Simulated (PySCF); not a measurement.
## Static response to an electric field

Species: C2H5BrSi2.
Geometry (PBE0-D3(BJ)/def2-SVP, Å), atoms numbered from 1 in this order:
```
atom  x, y, z in Å
Si1    2.4457    0.3380    0.1998
C2     0.6313    0.0906    0.0314
C3    -0.5727   -0.0879   -0.1025
Si4   -2.3622   -0.3709   -0.3386
Br5   -3.4504   -0.0077    1.5648
H6     2.7224    1.7638    0.5348
H7     2.9617   -0.5506    1.2798
H8     3.0989   -0.0111   -1.0942
H9    -2.5954   -1.7829   -0.7402
H10   -2.8877    0.5717   -1.3608
```

Level: wB97X-D/def2-SVPD (PySCF), static field, nuclei fixed, core orbitals frozen in the response. The polarisability tensor in these axes (au):

```
x   137.24   5.82  -5.12
y     5.82  78.41   2.23
z    -5.12   2.23  88.14
```

**Question.** What are the eigenvalues, a third of the trace, and Δα (Δα² = ½Σ(αi − αj)² over the three pairs)?

**Answer.** Principal values 77.14, 88.37 and 138.28 au; mean 101.26 au = 15.01 Å³ = 16.70 × 10⁻⁴⁰ C²·m²/J; Δα = 56.37 au (56 % of the mean).

**Question.** What is the dipole moment, and where does it point?

**Answer.** (1.18, -0.13, -1.04) D, 1.58 D in size, pointing from the negative to the positive side. Measured along this direction, the outermost atoms are Br5 at the negative end and H8 at the positive end.

**Question.** Estimate the molar refractivity from the static electronic polarisability.

**Answer.** Lorentz–Lorenz: R = (4π/3)N_A α = 2.5225 cm³/(mol·Å³) × 15.01 Å³ = 37.9 cm³/mol, in the limit of long wavelengths.

**Question.** Rayleigh depolarisation ratio (linearly polarised light, static tensor)?

**Answer.** ρ = 3Δα²/(45ᾱ² + 4Δα²) = 9532.8/(461447 + 12710.3) = 0.0201.

**Question.** What would n − 1 = 2πNα be for an ideal gas of these molecules at 350 K and 1 atm, electronic part alone?

**Answer.** N = p/kT = 2.0968 × 10¹⁹ cm⁻³, so n − 1 = 2π × N × 15.01 × 10⁻²⁴ cm³ = 1977 × 10⁻⁶ at long wavelengths, for an ideal gas.

**Question.** In TDDFT the mean static polarisability is Σ f/ω² over all singlet excitations (ω in hartree). How much of it do the 6 lowest give? Their energies (eV) and oscillator strengths: 5.35, 0.0002; 5.66, 0.0136; 5.72, 0.0015; 6.45, 0.0097; 6.58, 0.0441; 7.40, 0.2799.

**Answer.** They add up to 5.07 au, 5.0 % of the 101.26 au; the largest single term is 3.79 au, from the state at 7.40 eV. Terms in order: 0.01, 0.31, 0.04, 0.17, 0.75, 3.79 au. Higher excitations give the rest. The strengths listed sum to 0.349.

**Question.** Find the Langevin capture rate constant for H3O+ (19.018 u) meeting this molecule (163.911 u), k = 2.342 × 10⁻⁹ cm³/s × √(α in Å³ / reduced mass in u).

**Answer.** The reduced mass is 17.04 u, so k = 2.20 × 10⁻⁹ cm³/s. The formula leaves out the permanent dipole, which adds to the capture rate.

Geometry: PBE0-D3(BJ)/def2-SVP; no solvent, vibrations or thermal averaging. The calculation is non-relativistic, for bromine too.

The TDDFT wB97X-D/def2-SVPD run behind this (10 atoms in its input) needed 28 s of wall time on one thread of Arm Neoverse V2, with a peak memory of 0.76 GiB. The host was shared with other jobs, which can slow a run.
